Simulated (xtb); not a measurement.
xtb input (GFN1-xTB):

```bash
xtb mol.xyz --gfn 1 --sp --chrg -1 --uhf 0
```
mol.xyz:
```
13

C     -0.37573793     1.59011516    -0.10693602
B     -0.48584092     0.13636953    -0.06191597
C     -1.86260126    -0.68833938    -0.18919826
O      0.62487739    -0.77161856     0.10334956
C      1.89895619    -0.22597706     0.22979224
H     -1.25369645     2.22260541    -0.23417918
H      0.55057491     2.15699252    -0.02177501
H     -2.72466197    -0.02575043    -0.31579004
H     -1.84591139    -1.37899137    -1.04400614
H     -2.04848001    -1.30969857     0.69812191
H      2.18278491     0.37067814    -0.65126471
H      1.97881685     0.44044966     1.10289890
H      2.62705660    -1.03997686     0.34682992
```

Output:

```
           -------------------------------------------------
          |                Calculation Setup                |
           -------------------------------------------------

           -------------------------------------------------
          |                 G F N 1 - x T B                 |
           -------------------------------------------------

        Reference                      10.1021/acs.jctc.7b00118
      * Hamiltonian:
        H0-scaling (s, p, d)           1.850000    2.250000    2.000000
        zeta-weighting                 0.000000
      * Dispersion:
        s8                             2.400000
        a1                             0.630000
        a2                             5.000000
        s9                             0.000000
      * Repulsion:
        kExp                           1.500000
        rExp                           1.000000
      * Coulomb:
        alpha                          2.000000
        third order                    atomic
        anisotropic                    false
      * Halogen bond correction:
        rad-scale                      1.300000
        damping                        0.440000

          ...................................................
          :                      SETUP                      :
          :.................................................:
          :  # basis functions                  36          :
          :  # atomic orbitals                  36          :
          :  # shells                           26          :
          :  # electrons                        30          :
          :  # halogen bonds                     0          :
          :  max. iterations                   250          :
          :  Hamiltonian                  GFN1-xTB          :
          :  restarted?                      false          :
          :  GBSA solvation                  false          :
          :  PC potential                    false          :
          :  electronic temp.          300.0000000     K    :
          :  accuracy                    1.0000000          :
          :  -> integral cutoff          0.2500000E+02      :
          :  -> integral neglect         0.1000000E-07      :
          :  -> SCF convergence          0.1000000E-05 Eh   :
          :  -> wf. convergence          0.2000000E-04 e    :
          :  Broyden damping             0.4000000          :
          :  net charge                         -1          :
          :  unpaired electrons                  0          :
          ...................................................

 iter      E             dE          RMSdq      gap      omega  full diag
   1    -17.1309193 -0.171309E+02  0.887E+00    5.52       0.0  T
   2    -17.1857943 -0.548750E-01  0.523E+00    4.65       1.0  T
   3    -17.1855515  0.242816E-03  0.109E+00    4.14       1.0  T
   4    -17.1887019 -0.315038E-02  0.500E-01    4.34       1.0  T
   5    -17.1902702 -0.156831E-02  0.101E-01    4.28       1.0  T
   6    -17.1903142 -0.440460E-04  0.147E-02    4.27       1.9  T
   7    -17.1903158 -0.156726E-05  0.769E-03    4.28       3.6  T
   8    -17.1903162 -0.421483E-06  0.136E-03    4.28      20.3  T
   9    -17.1903162 -0.117783E-07  0.357E-04    4.28      77.7  T
  10    -17.1903162 -0.668972E-09  0.936E-05    4.28     296.4  T
  11    -17.1903162 -0.551879E-10  0.283E-05    4.28     979.5  T

   *** convergence criteria satisfied after 11 iterations ***

         #    Occupation            Energy/Eh            Energy/eV
      -------------------------------------------------------------
         1        2.0000           -0.5567282             -15.1493
       ...           ...                  ...                  ...
         9        2.0000           -0.3072528              -8.3608
        10        2.0000           -0.2987140              -8.1284
        11        2.0000           -0.2679867              -7.2923
        12        2.0000           -0.2613760              -7.1124
        13        2.0000           -0.2440666              -6.6414
        14        2.0000           -0.2093876              -5.6977
        15        2.0000           -0.1209111              -3.2902 (HOMO)
        16                          0.0363226               0.9884 (LUMO)
        17                          0.0713539               1.9416
        18                          0.0843372               2.2949
        19                          0.0935738               2.5463
        20                          0.1047893               2.8515
       ...                                ...                  ...
        36                          0.8654582              23.5503
      -------------------------------------------------------------
                  HL-Gap            0.1572337 Eh            4.2785 eV
             Fermi-level           -0.0422942 Eh           -1.1509 eV

 SCC (total)                   0 d,  0 h,  0 min,  0.020 sec
 SCC setup                      ...        0 min,  0.000 sec (  0.517%)
 Dispersion                     ...        0 min,  0.000 sec (  0.257%)
 classical contributions        ...        0 min,  0.000 sec (  0.104%)
 integral evaluation            ...        0 min,  0.002 sec ( 12.215%)
 iterations                     ...        0 min,  0.003 sec ( 15.437%)
 molecular gradient             ...        0 min,  0.014 sec ( 70.622%)
 printout                       ...        0 min,  0.000 sec (  0.774%)

         :::::::::::::::::::::::::::::::::::::::::::::::::::::
         ::                     SUMMARY                     ::
         :::::::::::::::::::::::::::::::::::::::::::::::::::::
         :: total energy             -17.004007044874 Eh    ::
         :: gradient norm              0.037069629220 Eh/a0 ::
         :: HOMO-LUMO gap              4.278547013490 eV    ::
         ::.................................................::
         :: SCC energy               -17.190316229031 Eh    ::
         :: -> electrostatic           0.164707926786 Eh    ::
         :: repulsion energy           0.190013917621 Eh    ::
         :: dispersion energy         -0.003704733464 Eh    ::
         :: halogen bond corr.         0.000000000000 Eh    ::
         :: add. restraining           0.000000000000 Eh    ::
         :: total charge              -1.000000000000 e     ::
         :::::::::::::::::::::::::::::::::::::::::::::::::::::

           -------------------------------------------------
          |                Property Printout                |
           -------------------------------------------------

    * Orbital Energies and Occupations

         #    Occupation            Energy/Eh            Energy/eV
      -------------------------------------------------------------
         1        2.0000           -0.5567282             -15.1493
       ...           ...                  ...                  ...
         3        2.0000           -0.4144030             -11.2765
         4        2.0000           -0.3988326             -10.8528
         5        2.0000           -0.3781094             -10.2889
         6        2.0000           -0.3729701             -10.1490
         7        2.0000           -0.3442995              -9.3689
         8        2.0000           -0.3085015              -8.3948
         9        2.0000           -0.3072528              -8.3608
        10        2.0000           -0.2987140              -8.1284
        11        2.0000           -0.2679867              -7.2923
        12        2.0000           -0.2613760              -7.1124
        13        2.0000           -0.2440666              -6.6414
        14        2.0000           -0.2093876              -5.6977
        15        2.0000           -0.1209111              -3.2902 (HOMO)
Note: The following floating-point exceptions are signalling: IEEE_DENORMAL
normal termination of xtb
        16                          0.0363226               0.9884 (LUMO)
        17                          0.0713539               1.9416
        18                          0.0843372               2.2949
        19                          0.0935738               2.5463
        20                          0.1047893               2.8515
        21                          0.1297456               3.5306
        22                          0.1412857               3.8446
        23                          0.1504305               4.0934
        24                          0.1963862               5.3439
        25                          0.3124126               8.5012
        26                          0.3821072              10.3977
       ...                                ...                  ...
        36                          0.8654582              23.5503
      -------------------------------------------------------------
                  HL-Gap            0.1572337 Eh            4.2785 eV
             Fermi-level           -0.0422942 Eh           -1.1509 eV

  Mulliken/CM5 charges         n(s)   n(p)   n(d)
     1C    -0.51964 -0.53528   1.031  3.488  0.000
     2B     0.22539  0.01585   0.914  1.861  0.000
     3C    -0.17533 -0.25950   1.024  3.152  0.000
     4O    -0.53026 -0.56980   1.684  4.846  0.000
     5C     0.19633  0.08634   0.951  2.852  0.000
     6H    -0.03048  0.02581   1.030  0.000  0.000
     7H    -0.02617  0.03076   1.026  0.000  0.000
     8H    -0.02357  0.03178   1.024  0.000  0.000
     9H    -0.02233  0.03349   1.022  0.000  0.000
    10H    -0.02233  0.03349   1.022  0.000  0.000
    11H    -0.01599  0.04383   1.016  0.000  0.000
    12H    -0.01599  0.04383   1.016  0.000  0.000
    13H    -0.03963  0.01939   1.040  0.000  0.000

Wiberg/Mayer (AO) data.
largest (>0.10) Wiberg bond orders for each atom

 ---------------------------------------------------------------------------
     #   Z sym  total        # sym  WBO       # sym  WBO       # sym  WBO
 ---------------------------------------------------------------------------
     1   6 C    3.731 --     2 B    1.650     6 H    0.984     7 H    0.977
     2   5 B    3.490 --     1 C    1.650     3 C    0.928     4 O    0.874
     3   6 C    3.929 --     8 H    0.991     9 H    0.984    10 H    0.984
                             2 B    0.928
     4   8 O    2.025 --     5 C    1.000     2 B    0.874
     5   6 C    3.958 --     4 O    1.000    13 H    0.985    11 H    0.977
                            12 H    0.977
     6   1 H    1.006 --     1 C    0.984
     7   1 H    1.002 --     1 C    0.977
     8   1 H    1.012 --     3 C    0.991
     9   1 H    1.012 --     3 C    0.984
    10   1 H    1.012 --     3 C    0.984
    11   1 H    1.024 --     5 C    0.977
    12   1 H    1.024 --     5 C    0.977
    13   1 H    1.031 --     5 C    0.985
 ---------------------------------------------------------------------------

Topologies differ in total number of bonds
Writing topology from bond orders to xtbtopo.mol

 dipole moment from electron density (au)
     X       Y       Z
   0.9288  -0.7245   0.1368  total (Debye):    3.014

           -------------------------------------------------
          | TOTAL ENERGY              -17.004007044874 Eh   |
          | GRADIENT NORM               0.037069629220 Eh/α |
          | HOMO-LUMO GAP               4.278547013490 eV   |
           -------------------------------------------------

------------------------------------------------------------------------
------------------------------------------------------------------------
 total:
 SCF:
```
